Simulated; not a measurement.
Harmonic frequencies (cm⁻¹) at PBE0-D4/def2-TZVP from the program: 77, 142, 225, 609, 721, 725, 886, 951, 952, 964, 1064, 1918, 2229, 2242, 2244.

Which molecule is it?
A. `O[Si]S`
B. `C[Si]Br`
C. `CO[Si]Cl`
D. `[SiH]O[SiH3]`

D.

Wall times of runs on species here: PBE0-D4/def2-TZVP vibrational analysis (4 runs), 63 to 85 s each. They ran on 2 threads (processor not recorded). Development build of the program.
